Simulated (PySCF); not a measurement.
silane (H4Si), singlet, at a GFN2-xTB geometry.

Input for PySCF:
```python
from pyscf import gto, scf, dft

mol = gto.Mole()
mol.atom = '''
    Si   -0.00000000    0.00000000   -0.00000000
    H     0.85687118    0.83207387    0.84090169
    H    -0.85685565   -0.82713035    0.84578045
    H    -0.82961346    0.85438800   -0.84584481
    H     0.82959793   -0.85933152   -0.84083733
'''
mol.basis = '6-31+g*'
mol.verbose = 4
mol.build()

mf = dft.RKS(mol)
mf.xc = 'pbe0'
mf = mf.density_fit(auxbasis='def2-universal-jkfit')
mf.kernel()
```

Task: What does this run give for the nuclear repulsion energy, Mulliken (on the basis functions themselves) charges in atom order, HOMO-LUMO gap, HOMO energy, number of basis functions, total energy?

Result: 
The nuclear repulsion energy is 21.6183 Eh and the Mulliken (on the basis functions themselves) charges in atom order comes out as Si1 0.24, H2 -0.06, H3 -0.06, H4 -0.06, H5 -0.06. The HOMO-LUMO gap is 10.28 eV and the HOMO energy comes out as -9.95 eV. The number of basis functions is 30 and the total energy is -291.7249 Eh.
